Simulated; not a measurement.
Reaction (homolysis of the N–Si bond): `CN([SiH2]F)[SiH](O)O` → `C[N][SiH2]F`• + `O[SiH]O`•

Isolated molecules relaxed with PBE0-D4/def2-TZVP; ΔE leaves out vibrations. CCSD(T)/CBS is the MP2 limit (def2-TZVPP, def2-QZVPP) plus CCSD(T) − MP2 in def2-TZVPP, frozen cores. Functionals use def2-TZVPP. B3LYP here is the variant with VWN-RPA as its local correlation; programs differ in this. Open shells (•) are unrestricted, without spin–orbit coupling. Each species was taken in one conformer, which may not be the lowest.

| level | ΔE (kcal/mol) | difference from CCSD(T)/CBS |
| --- | --- | --- |
| PBE-D4 | 109.9 | -10.7 |
| PBE0-D4 | 113.0 | -7.6 |
| B3LYP-D4 | 111.9 | -8.7 |
| ωB97X-V | 117.4 | -3.2 |
| ωB97M-V | 119.6 | -1.0 |
| B2PLYP | 113.0 | -7.6 |
| PBE0 | 109.7 | -10.9 |
| B3LYP | 105.8 | -14.8 |
| HF/def2-TZVPP | 89.3 | -31.3 |
| SCS-MP2/def2-TZVPP | 122.4 | 1.8 |
| CCSD/def2-TZVPP | 116.1 | -4.5 |
| CCSD(T)/def2-TZVPP | 118.4 | -2.2 |
| HF/def2-QZVPP | 89.0 | -31.6 |
| SCS-MP2/def2-QZVPP | 123.8 | 3.2 |
| HF/CBS(def2) | 88.9 | -31.7 |
| MP2/CBS(def2) | 127.5 | 6.9 |
| CCSD(T)/CBS | 120.6 | 0 |

Largest T1 diagnostic among the species: 0.015.

In def2-TZVPP, CCSD(T) changes the Hartree–Fock value by +29.1 kcal/mol (the triples alone add +2.3 kcal/mol) and MP2 changes it by +36.0 kcal/mol; breaking electron pairs costs correlation energy, which Hartree–Fock lacks. From PBE to PBE0 (25 % exact exchange), in def2-TZVPP and without D4, ΔE moves by +3.6 kcal/mol.

CCSD(T)/CBS has its own doubt, a few kJ/mol and more with outer-core shells, so smaller differences from it don't rank the levels.

Wall times of runs on species here (6 to 15 atoms): PBE-D4/def2-TZVPP single point (3 runs), 3.1 to 9.5 s each on 2 to 4 threads, plus one NVIDIA H100 GPU for one of the runs; CCSD(T)/def2-TZVPP single point (3 runs), 17 s to 2.9 min each on 2 to 4 threads, plus one NVIDIA H100 GPU for one of the runs. They ran on AMD EPYC 7R13 or Arm Neoverse V2 (where recorded). Some hosts and some GPUs were shared, so the times are rough. The program was a development build.
